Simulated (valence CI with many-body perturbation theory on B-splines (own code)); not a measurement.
## Level structure of Bk LXXXII

Method: valence CI with perturbative core correlation (CI+MBPT): six valence electrons over a frozen Dirac-Fock core [Ne], a basis of 9 s, 9 p, 8 d, 6 f, 3 g, 1 h functions for each j, with the one-electron correlation potential Σ1, the two-electron term Σ2, the three-electron term Σ3, Breit, model QED; selected CI, second order for the rest, scaled by the run's own slope (own B-spline code, finite nucleus).

No measured spectrum was set against this ion. As an estimate, large intervals hold to a few tenths of a per cent, small ones and those within an open d or f shell to about a per cent. Among the levels kept, up to 1400 cm⁻¹ of a level comes from second order outside the variational space, and about a tenth of that is noise between levels of different J, which matters for small intervals.

Levels 1 to 45 of 55, with energies above the lowest level, (3s^2 3p1/2^2 3p3/2^2) J=2. "Leading %" is the weight of the configuration and term that name the level; weights of strongly mixed levels are sums over their largest components and can fall short, and the name can then belong to a minority configuration. In the jj column 3d3/2^4 stands for four electrons in 3d with j = 3/2. Lifetimes count E1, E2, E3, M1 and M2 decay at the calculated energies, and are blank where another channel may lead or the interval is too uncertain; long ones can be off by a factor of two.

```csv
No.,Configuration,Term,J,E (eV),Leading %,Second component,g,Lifetime,Leading jj
1,3s²3p⁴,³P,2,0.0,67,33 % 3s²3p⁴ ¹D,1.313,,3s^2 3p1/2^2 3p3/2^2 (100 %)
2,3s²3p⁴,¹S,0,28.3,66,34 % 3s²3p⁴ ³P,,40.9 ms,3s^2 3p1/2^2 3p3/2^2 (100 %)
3,3s²3p³3d,³D°,2,334.7,33,19 % 3s²3p³3d ³F°,1.036,51.9 ps,3s^2 3p1/2^2 3p3/2 3d3/2 (100 %)
4,3s²3p³3d,³F°,3,347.4,27,22 % 3s²3p³3d ³G°,1.054,138 ps,3s^2 3p1/2^2 3p3/2 3d3/2 (100 %)
5,3s²3p³3d,³D°,1,347.8,36,27 % 3s²3p³3d ³P°,1.063,23.1 ps,3s^2 3p1/2^2 3p3/2 3d3/2 (100 %)
6,3s²3p³3d,³P°,0,348.1,65,24 % 3s²3p³3d ⁵D°,,447 ms,3s^2 3p1/2^2 3p3/2 3d3/2 (100 %)
7,3s²3p³3d,³F°,4,619.4,52,24 % 3s²3p³3d ⁵D°,1.231,8.62 ns,3s^2 3p1/2^2 3p3/2 3d5/2 (100 %)
8,3s²3p³3d,³D°,2,632.2,34,22 % 3s²3p³3d ³P°,1.203,1.25 ps,3s^2 3p1/2^2 3p3/2 3d5/2 (100 %)
9,3s²3p³3d,³D°,3,656.4,47,15 % 3s²3p³3d ³F°,1.206,447 fs,3s^2 3p1/2^2 3p3/2 3d5/2 (99 %)
10,3s²3p³3d,³D°,1,673.5,31,29 % 3s²3p³3d ³P°,1.061,695 fs,3s^2 3p1/2^2 3p3/2 3d5/2 (100 %)
11,3s²3p²3d²,³F,2,684.2,41,21 % 3s²3p²3d² ⁵G,0.760,17.2 ps,3s^2 3p1/2^2 3d3/2^2 (100 %)
12,3s²3p²3d²,³P,0,721.0,59,24 % 3s²3p²3d² ⁵D,,12.4 ps,3s^2 3p1/2^2 3d3/2^2 (100 %)
13,3s²3p²3d²,³F,3,977.1,34,20 % 3s²3p²3d² ⁵G,1.060,801 fs,3s^2 3p1/2^2 3d3/2 3d5/2 (100 %)
14,3s²3p²3d²,³P,2,992.5,23,9 % 3s²3p²3d² ⁵P,1.150,738 fs,3s^2 3p1/2^2 3d3/2 3d5/2 (100 %)
15,3s²3p²3d²,¹G,4,997.8,27,21 % 3s²3p²3d² ³H,1.035,717 fs,3s^2 3p1/2^2 3d3/2 3d5/2 (100 %)
16,3s²3p²3d²,³P,1,1001.0,38,30 % 3s²3p²3d² ⁵D,1.486,702 fs,3s^2 3p1/2^2 3d3/2 3d5/2 (100 %)
17,3s²3p²3d²,³F,4,1281.7,34,13 % 3s²3p²3d² ⁵D,1.171,409 fs,3s^2 3p1/2^2 3d5/2^2 (99 %)
18,3s²3p²3d²,³P,2,1296.0,23,16 % 3s²3p²3d² ³F,1.186,366 fs,3s^2 3p1/2^2 3d5/2^2 (99 %)
19,3s²3p²3d²,³P,0,1332.7,62,21 % 3s²3p²3d² ¹S,,334 fs,3s^2 3p1/2^2 3d5/2^2 (99 %)
20,3s²3p⁴,³P,1,1343.7,99,,1.480,34.2 ps,3s^2 3p1/2 3p3/2^3 (99 %)
21,3s²3p⁴,¹D,2,1355.9,67,32 % 3s²3p⁴ ³P,1.136,33.9 ps,3s^2 3p1/2 3p3/2^3 (99 %)
22,3s3p⁵,³P°,2,1631.5,82,7 % 3s²3p³3d ³P°,1.435,117 fs,3s 3p1/2^2 3p3/2^3 (82 %)
23,3s²3p³3d,⁵D°,1,1650.1,28,22 % 3s3p⁵ ¹P°,1.161,233 fs,3s^2 3p1/2 3p3/2^2 3d3/2 (66 %)
24,3s²3p³3d,³F°,2,1663.4,42,30 % 3s²3p³3d ⁵D°,1.028,23.9 ps,3s^2 3p1/2 3p3/2^2 3d3/2 (97 %)
25,3s²3p³3d,⁵D°,0,1665.7,55,24 % 3s²3p³3d ³P°,,18.2 ps,3s^2 3p1/2 3p3/2^2 3d3/2 (99 %)
26,3s²3p³3d,³D°,1,1673.3,30,18 % 3s3p⁵ ¹P°,1.052,166 fs,3s^2 3p1/2 3p3/2^2 3d3/2 (70 %)
27,3s²3p³3d,³G°,3,1673.7,37,25 % 3s²3p³3d ³F°,1.043,1.89 ps,3s^2 3p1/2 3p3/2^2 3d3/2 (99 %)
28,3s²3p³3d,³G°,4,1682.4,50,39 % 3s²3p³3d ¹G°,1.026,186 ps,3s^2 3p1/2 3p3/2^2 3d3/2 (100 %)
29,3s²3p³3d,³F°,2,1704.1,68,18 % 3s²3p³3d ¹D°,0.778,514 fs,3s^2 3p1/2 3p3/2^2 3d3/2 (98 %)
30,3s²3p³3d,³D°,3,1724.4,33,27 % 3s²3p³3d ¹F°,1.145,33.4 fs,3s^2 3p1/2 3p3/2^2 3d3/2 (99 %)
31,3s²3p³3d,³D°,2,1739.1,31,23 % 3s²3p³3d ³P°,1.240,20.5 fs,3s^2 3p1/2 3p3/2^2 3d3/2 (87 %)
32,3s²3p³3d,³P°,1,1749.2,27,24 % 3s²3p³3d ³S°,1.283,23.6 fs,3s^2 3p1/2 3p3/2^2 3d3/2 (90 %)
33,3s²3p³3d,³D°,1,1768.7,27,20 % 3s²3p³3d ¹P°,1.028,13.0 fs,3s^2 3p1/2 3p3/2^2 3d3/2 (72 %)
34,3s²3p³3d,⁵D°,4,1942.4,54,22 % 3s²3p³3d ³G°,1.289,48.2 ps,3s^2 3p1/2 3p3/2^2 3d5/2 (100 %)
35,3s²3p³3d,³D°,3,1943.0,53,27 % 3s²3p³3d ⁵D°,1.303,32.0 ps,3s^2 3p1/2 3p3/2^2 3d5/2 (100 %)
36,3s3p⁴3d,⁵D,2,1945.2,31,23 % 3s3p⁴3d ³D,1.375,296 fs,3s 3p1/2^2 3p3/2^2 3d3/2 (93 %)
37,3s3p⁴3d,⁵P,1,1950.5,36,20 % 3s3p⁴3d ⁵D,1.680,216 fs,3s 3p1/2^2 3p3/2^2 3d3/2 (93 %)
38,3s3p⁴3d,⁵D,3,1958.8,29,15 % 3s3p⁴3d ³F,1.272,197 fs,3s 3p1/2^2 3p3/2^2 3d3/2 (96 %)
39,3s²3p³3d,³F°,4,1959.4,71,26 % 3s²3p³3d ¹G°,1.162,78.1 ps,3s^2 3p1/2 3p3/2^2 3d5/2 (100 %)
40,3s²3p³3d,³G°,5,1962.8,100,,1.175,86.3 ps,3s^2 3p1/2 3p3/2^2 3d5/2 (100 %)
41,3s3p⁴3d,³F,4,1965.0,37,23 % 3s3p⁴3d ⁵F,1.190,182 fs,3s 3p1/2^2 3p3/2^2 3d3/2 (93 %)
42,3s²3p³3d,³D°,1,1967.3,50,27 % 3s²3p³3d ¹P°,0.837,1.64 ps,3s^2 3p1/2 3p3/2^2 3d5/2 (99 %)
43,3s²3p³3d,¹S°,0,1970.2,57,42 % 3s²3p³3d ³P°,,1.86 ps,3s^2 3p1/2 3p3/2^2 3d5/2 (99 %)
44,3s3p⁴3d,³D,1,1984.5,26,12 % 3s3p⁴3d ⁵P,1.066,121 fs,3s 3p1/2^2 3p3/2^2 3d3/2 (68 %)
45,3s²3p³3d,³D°,2,1990.9,44,40 % 3s²3p³3d ³P°,1.272,10.1 ps,3s^2 3p1/2 3p3/2^2 3d5/2 (100 %)
```

The ionisation energy to 3s²3p³ ²P°3/2 of the next ion comes out as 11378 eV (NIST: 11380 ± 160 eV (theoretical)). All 55 levels together are meant to be complete up to 2023.0 eV.

Run time: the run behind this took 7.6 min of wall time on one thread of Intel Xeon at 2.3 GHz. The host was shared with other jobs.
